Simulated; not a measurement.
Values are calculated unless marked as measured or tabulated.
All-electron atom: Rf2+ in [Rn] 5f13.5 7s2 7p0.5 (fractional occupations, a model configuration).

Code: a radial shooting solver on a logarithmic mesh with Libxc functionals. Model: scalar-relativistic Kohn-Sham, PBE, spin-polarised, spherical densities, finite nucleus; open shells are filled with parallel spins first (spin-orbit coupling, left out, can overturn this in heavy ions); Fermi nuclear charge, rms radius 5.95 fm (estimated from 0.836 A^(1/3) + 0.57 fm).

Energy parts (eV):
part                       energy
total                 -1046542.13
kinetic                1308919.46
electron-nucleus      -2718740.13
Hartree                 379379.80
exchange-correlation    -16101.26

Orbitals (lengths in bohr, moments of r in powers of bohr; <r^-3> diverges for s and p1/2; r(max) is where P^2 peaks):
| orbital | occ. | eigenvalue (eV) | r(max) | <1/r> | <r^-3> | <r^4> |
|---|---|---|---|---|---|---|
| 1s up | 1 | -157669.4 | 0.006353 | 156.3 | - | 9.865e-08 |
| 1s down | 1 | -157669.4 | 0.006353 | 156.3 | - | 9.865e-08 |
| 2s up | 1 | -31003.46 | 0.03947 | 36.92 | - | 0.00001262 |
| 2s down | 1 | -31003.46 | 0.03947 | 36.92 | - | 0.00001262 |
| 2p up | 3 | -24436.37 | 0.03521 | 28.35 | 81660 | 0.00001338 |
| 2p down | 3 | -24436.37 | 0.03521 | 28.35 | 81660 | 0.00001338 |
| 3s up | 1 | -8142.625 | 0.1129 | 13.40 | - | 0.0004447 |
| 3s down | 1 | -8142.533 | 0.1129 | 13.40 | - | 0.0004447 |
| 3p up | 3 | -6367.846 | 0.1191 | 11.05 | 20810 | 0.0005948 |
| 3p down | 3 | -6367.746 | 0.1190 | 11.05 | 20810 | 0.0005948 |
| 3d up | 5 | -5113.882 | 0.09804 | 10.07 | 2028 | 0.0004697 |
| 3d down | 5 | -5113.801 | 0.09804 | 10.07 | 2028 | 0.0004697 |
| 4s up | 1 | -2236.618 | 0.2503 | 5.874 | - | 0.008481 |
| 4s down | 1 | -2236.557 | 0.2503 | 5.874 | - | 0.008481 |
| 4p up | 3 | -1660.100 | 0.2739 | 4.964 | 5831 | 0.01274 |
| 4p down | 3 | -1660.051 | 0.2739 | 4.963 | 5831 | 0.01274 |
| 4d up | 5 | -1182.114 | 0.2764 | 4.467 | 529.8 | 0.01556 |
| 4d down | 5 | -1182.058 | 0.2764 | 4.467 | 529.8 | 0.01556 |
| 4f up | 7 | -711.4755 | 0.2350 | 4.123 | 123.3 | 0.01512 |
| 4f down | 7 | -711.3865 | 0.2350 | 4.123 | 123.3 | 0.01511 |
| 5s up | 1 | -548.0635 | 0.5051 | 2.744 | - | 0.1324 |
| 5s down | 1 | -547.8038 | 0.5051 | 2.744 | - | 0.1323 |
| 5p up | 3 | -360.8722 | 0.5695 | 2.303 | 1558 | 0.2305 |
| 5p down | 3 | -360.5511 | 0.5694 | 2.303 | 1558 | 0.2304 |
| 5d up | 5 | -193.7861 | 0.6315 | 1.944 | 120.6 | 0.4283 |
| 5d down | 5 | -193.4298 | 0.6314 | 1.945 | 120.7 | 0.4283 |
| 5f up | 7 | -41.2052 | 0.7393 | 1.426 | 16.76 | 1.968 |
| 5f down | 6.5 | -40.8604 | 0.7392 | 1.425 | 16.74 | 1.977 |
| 6s up | 1 | -100.3546 | 1.043 | 1.182 | - | 2.912 |
| 6s down | 1 | -100.0612 | 1.043 | 1.181 | - | 2.920 |
| 6p up | 3 | -55.4538 | 1.269 | 0.9110 | 254.5 | 7.634 |
| 6p down | 3 | -55.2405 | 1.270 | 0.9102 | 253.8 | 7.635 |
| 7s up | 1 | -21.9136 | 2.497 | 0.4552 | - | 103.5 |
| 7s down | 1 | -21.5499 | 2.485 | 0.4579 | - | 102.2 |
| 7p up | 0.5 | -13.8926 | 3.275 | 0.3441 | 34.32 | 306.4 |
| 7p down | 0 | -13.4452 | 3.274 | 0.3445 | 34.51 | 305.3 |

The highest occupied level is 7p up at -13.893 eV. The electron density at the nucleus is 1.951e+07 e/bohr^3 (large components only). Spin moment in Bohr magnetons: 1. Summed over all electrons, <r^2> = 66.25 bohr^2, which gives a Langevin (diamagnetic) susceptibility term of -52.5 x 10^-6 cm^3/mol.

The calculation behind this needed 0.33 s (wall time) on one thread (processor not recorded).
